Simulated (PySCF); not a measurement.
Work out the structure from these simulated measurements.

Formula: C6H13N3Si.

* 1H NMR: chemical shifts (computed TMS as zero) by class: 5.45 (1 H), 2.54 (3 H), 2.45 (3 H), 0.59 (6 H) ppm [GIAO PBE0/pcSseg-1]
* Dipole: 4.33 D [PBE0/pcSseg-1]
* 13C NMR: chemical shifts (computed TMS as zero) by class: 145.1 (1 C), 140.6 (1 C), 12.2 (1 C), 10.2 (1 C), -2.0 (2 C) ppm [GIAO PBE0/pcSseg-1]
* NMR, other nuclei: isotropic shieldings of nuclei other than C and H, by class: -139 (1 N), -130 (1 N), -3 (1 N), 358 (1 Si) ppm [GIAO PBE0/pcSseg-1]
* Rotational structure: rotational constants A, B, C: 2.088, 0.779, 0.627 GHz [GFN2-xTB]

The electronic properties come from PySCF, for the isolated species, density fitting. Levels stand in brackets. One conformer (not necessarily the lowest) at the GFN2-xTB geometry, without solvent, vibrations or thermal averaging. NMR classes are plain means over equivalent atoms (diastereotopic ones count apart unless rotation or inversion swaps them), as if these changed places fast.

**Question.** What is the compound? Reason from the data.

**Answer.** Numbering: `[CH3:1][c:2]1[n:3][n:4][n:5]([SiH:6]([CH3:7])[CH3:8])[c:9]1[CH3:10]`. Its formula, C6H13N3Si, gives 3 degrees of unsaturation: 1 ring and 2 π bonds in the structure found (Kekulé form). 6 carbons fall into 5 classes; from least to most shielded: substituted aromatic carbon [C2] (145.1 ppm), substituted aromatic carbon [C9] (140.6 ppm), benzylic-type carbon [C1] (12.2 ppm), benzylic-type carbon [C10] (10.2 ppm), Si-methyl carbon [C7/C8] (-2.0 ppm, 2 C, up to 2.6 ppm apart in this geometry). Hydrogen classes from least to most shielded: 1 H on an SiH silicon, Si6 (5.45 ppm), 3 H on a benzylic-type carbon, C1 (2.54 ppm, a mean of values up to 0.7 ppm apart in this geometry), 3 H on a benzylic-type carbon, C10 (2.45 ppm), 6 H on 2 Si-methyl carbons, C7/C8 (0.59 ppm, a mean of values up to 1.5 ppm apart in this geometry). The other shieldings belong to: -139 ppm, pyridine-type nitrogen [N4]; -130 ppm, pyridine-type nitrogen [N3]; -3 ppm, pyrrole-type nitrogen [N5]; 358 ppm, SiH silicon [Si6]. The optimised geometry has point group C1 and is an asymmetric top. Structure: `Cc1nnn([SiH](C)C)c1C`. Computed isomers that give other values at the same levels: `Cc1nnc([SiH3])n1C(C)C` (13C chemical shifts (computed TMS as zero) by class: 154.0 (1 C), 151.8 (1 C), 51.0 (1 C), 24.0 (2 C), 16.1 (1 C) ppm); `CC[C@H](C)n1nncc1[SiH3]` (13C chemical shifts (computed TMS as zero) by class: 145.7 (1 C), 129.0 (1 C), 61.2 (1 C), 35.4 (1 C), 26.3 (1 C), 13.6 (1 C) ppm); `CC[C@@H](C)n1cc([SiH3])nn1` (13C chemical shifts (computed TMS as zero) by class: 139.2 (1 C), 137.3 (1 C), 61.2 (1 C), 35.1 (1 C), 26.3 (1 C), 13.6 (1 C) ppm). The assignments are read from this structure; whether some other isomer fits the data as well wasn't checked.

The values belong to the conformer `[CH3:1][c:2]1[n:3][n:4][n:5]([SiH:6]([CH3:7])[CH3:8])[c:9]1[CH3:10]`: N4–N5–Si6–C7 109°.

Time and hardware: 4 timed runs behind this (PBE0/pcSseg-1 NMR shielding; inputs of 23 atoms) took 28 to 72 s of wall time each, on one thread of AMD EPYC 9R45 or Arm Neoverse V1 (where recorded). Some hosts were shared, so the times are rough.
